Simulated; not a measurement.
In(AsMe3)H3 (C₃H₁₂AsIn). Charge 0, multiplicity 1. Geometry PBE-D4/def2-SVP; atoms count from 1.

```xyz
17

In    1.636   -2.299    0.082
As    0.004   -0.015   -0.003
C    -0.341    0.884    1.707
C     0.640    1.485   -1.096
C    -1.823   -0.233   -0.689
H    -0.985    1.774    1.563
H     0.625    1.190    2.153
H    -0.837    0.172    2.395
H     1.632    1.807   -0.723
H     0.752    1.145   -2.144
H    -0.069    2.335   -1.053
H    -1.775   -0.619   -1.725
H    -2.356   -0.973   -0.062
H    -2.368    0.731   -0.674
H     0.539   -3.303    1.012
H     2.985   -1.538    0.908
H     1.741   -2.544   -1.651
```

In the def2 sets In takes a core potential; there is no spin–orbit coupling.

Q: Estimate the Mulliken populations from the PBE0/def2-TZVP orbitals of the program.

A: 
| atom | charge (e) |
| --- | --- |
| In1 | 0.23 |
| As2 | 0.23 |
| C3 | -0.46 |
| C4 | -0.46 |
| C5 | -0.46 |
| H6 | 0.14 |
| H7 | 0.16 |
| H8 | 0.16 |
| H9 | 0.16 |
| H10 | 0.16 |
| H11 | 0.14 |
| H12 | 0.16 |
| H13 | 0.16 |
| H14 | 0.14 |
| H15 | -0.15 |
| H16 | -0.15 |
| H17 | -0.15 |
Mulliken values depend strongly on the basis.

Q: And the Mayer bond orders between heavy atoms (over 0.3)?

A: In1–As2 0.42 (2.81 Å); As2–C3 0.98 (1.96 Å); As2–C4 0.98 (1.96 Å); As2–C5 0.98 (1.96 Å).
